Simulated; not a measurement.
Reactions of CH7AlOSn, SMILES `[CH3][AlH][SnH2][OH]`.

Program: an electronic-structure code. Geometries: PBE0-D4/def2-TZVP. ΔE: electronic, gas phase. CBS: MP2 limit from def2 TZ/QZ plus the TZ coupled-cluster correction, frozen cores. This one scheme is used for every species, atoms too. Open shells (•) are unrestricted, without spin–orbit coupling. Spin–orbit coupling would lower the free atoms: a little for Al, C, O; strongly for Sn. def2 core potentials past Kr. For Br, I, Sn outer-core shells are correlated without core-valence functions, so the limit isn't a true one: a few kJ/mol of doubt a bond, and 10 to 20 or more in all where bonds break to atoms. Scalar relativity is left out up to krypton. Each species was taken in one conformer, which may not be the lowest. Close contacts that the SMILES don't draw, and that count in the energies: S···Al 2.56 Å in `[CH3][AlH][O]CS`.

```
                                                             reaction  CCSD(T)/CBS(def2) (kcal/mol)
    `[CH3][AlH][SnH2][OH]` + `OCS` → `[CH3][AlH][O]CS` + `[OH][SnH3]`                         -27.9
   `[CH3][AlH][SnH2][OH]` + Br₂ → `[OH][SnH2][Br]` + `[CH3][AlH][Br]`                             ?
     `[CH3][AlH][SnH2][OH]` + CH₃SH → `[CH3][AlH][S]C` + `[OH][SnH3]`                             ?
               `[CH3][AlH][SnH2][OH]` + H₂ → `[CH3][AlH][SnH3]` + H₂O                          -0.6
`[CH3][AlH][SnH2][OH]` + `NC=O` → `O=C[NH][SnH2][OH]` + `[CH3][AlH2]`                           2.1
 `[CH3][AlH][SnH2][OH]` + `CNC` → `C[N](C)[SnH2][OH]` + `[CH3][AlH2]`                          10.9
         `[CH3][AlH][SnH2][OH]` + HI → `[CH3][AlH][I]` + `[OH][SnH3]`                             ?
  `[CH3][AlH][SnH2][OH]` + CH₃OH → `O[CH2][SnH2][OH]` + `[CH3][AlH2]`                          18.1
       `[CH3][AlH][SnH2][OH]` + H₂S → `[CH3][AlH][SH]` + `[OH][SnH3]`                         -17.8
                  `[CH3][AlH][SnH2][OH]` → Al• + C• + 7 H• + O• + Sn•                         804.9
```

(1) Fill in the missing values. (Best estimate.)

Largest T1 diagnostic: 0.018, for Al•.

Answers

(1) The calculation gave: `[CH3][AlH][SnH2][OH]` + Br₂ → `[OH][SnH2][Br]` + `[CH3][AlH][Br]`: -80.6 kcal/mol; `[CH3][AlH][SnH2][OH]` + CH₃SH → `[CH3][AlH][S]C` + `[OH][SnH3]`: -15.8 kcal/mol; `[CH3][AlH][SnH2][OH]` + HI → `[CH3][AlH][I]` + `[OH][SnH3]`: -27.8 kcal/mol.

Wall-clock times of runs on species here (2 to 14 atoms): PBE0-D4/def2-TZVP relaxation (23 runs), 0.15 s to 3.6 min each on 2 to 4 threads, plus one NVIDIA H100 GPU for one of the runs; PBE0-D4/def2-TZVP vibrational analysis (19 runs), 0.15 s to 4.1 min each on 2 to 4 threads. They ran on various AMD EPYC, Arm Neoverse and Intel Xeon processors (where recorded). Some hosts and some GPUs were shared with other jobs. The program was a development build.
